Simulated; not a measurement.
Hg2+, 78 electrons, occupied as [Xe] 4f14 5d10. All-electron calculation, scalar-relativistic Kohn-Sham, PBE, spin-polarised, spherical densities, point nucleus. Program: a radial shooting solver on a logarithmic mesh with Libxc functionals.

Local quantities along the radius. ELF = 1/(1 + alpha^2) is the electron localisation function; alpha = (tau - tau_W)/tau_unif compares the Pauli kinetic energy density with that of the uniform gas (summed over spins). tau is taken from the large components.

| r (bohr) | ELF | alpha |
|---|---|---|
| 0.0006298 | 1.000 | 0.02064 |
| 0.0007332 | 1.000 | 0.02110 |
| 0.0008468 | 1.000 | 0.02167 |
| 0.0009858 | 1.000 | 0.02243 |
| 0.001148 | 0.999 | 0.02339 |
| 0.001325 | 0.999 | 0.02453 |
| 0.001543 | 0.999 | 0.02603 |
| 0.001796 | 0.999 | 0.02793 |
| 0.002074 | 0.999 | 0.03020 |
| 0.002415 | 0.999 | 0.03323 |
| 0.002811 | 0.999 | 0.03715 |
| 0.003247 | 0.998 | 0.04196 |
| 0.00378 | 0.998 | 0.04866 |
| 0.004365 | 0.997 | 0.05717 |
| 0.005082 | 0.995 | 0.06945 |
| 0.005916 | 0.993 | 0.08680 |
| 0.006832 | 0.988 | 0.1104 |
| 0.007954 | 0.979 | 0.1469 |
| 0.00926 | 0.961 | 0.2028 |
| 0.01069 | 0.925 | 0.2839 |
| 0.01245 | 0.852 | 0.4162 |
| 0.01449 | 0.724 | 0.6170 |
| 0.01674 | 0.564 | 0.8789 |
| 0.01949 | 0.415 | 1.188 |
| 0.02268 | 0.339 | 1.397 |
| 0.0262 | 0.346 | 1.374 |
| 0.0305 | 0.434 | 1.143 |
| 0.03551 | 0.570 | 0.8689 |
| 0.041 | 0.682 | 0.6832 |
| 0.04774 | 0.739 | 0.5941 |
| 0.05557 | 0.723 | 0.6194 |
| 0.06418 | 0.628 | 0.7692 |
| 0.07471 | 0.466 | 1.070 |
| 0.08629 | 0.358 | 1.340 |
| 0.1005 | 0.377 | 1.285 |
| 0.1169 | 0.521 | 0.9580 |
| 0.1351 | 0.663 | 0.7124 |
| 0.1572 | 0.716 | 0.6300 |
| 0.183 | 0.633 | 0.7621 |
| 0.2114 | 0.424 | 1.165 |
| 0.2461 | 0.282 | 1.595 |
| 0.2865 | 0.378 | 1.284 |
| 0.3309 | 0.589 | 0.8347 |
| 0.3852 | 0.709 | 0.6404 |
| 0.4484 | 0.697 | 0.6595 |
| 0.5178 | 0.579 | 0.8529 |
| 0.6029 | 0.392 | 1.246 |
| 0.7018 | 0.311 | 1.489 |
| 0.8105 | 0.408 | 1.205 |
| 0.9436 | 0.590 | 0.8345 |
| 1.098 | 0.673 | 0.6968 |
| 1.269 | 0.652 | 0.7313 |
| 1.477 | 0.559 | 0.8889 |
| 1.706 | 0.432 | 1.146 |
| 1.986 | 0.290 | 1.564 |
| 2.312 | 0.166 | 2.241 |
| 2.67 | 0.081 | 3.365 |
| 3.108 | 0.030 | 5.694 |
| 3.618 | 0.008 | 10.98 |
| 4.178 | 0.002 | 23.75 |
| 4.864 | 0.000 | 64.67 |
| 5.663 | 0.000 | 219.7 |

On this mesh the ELF has minima near r = 0.023, 0.086, 0.25, 0.70 bohr, which separate the shells, and maxima near 0.048 (0.74), 0.16 (0.72), 0.39 (0.71), 1.1 (0.67).

The calculation behind this took 0.31 s on one thread (processor not recorded).
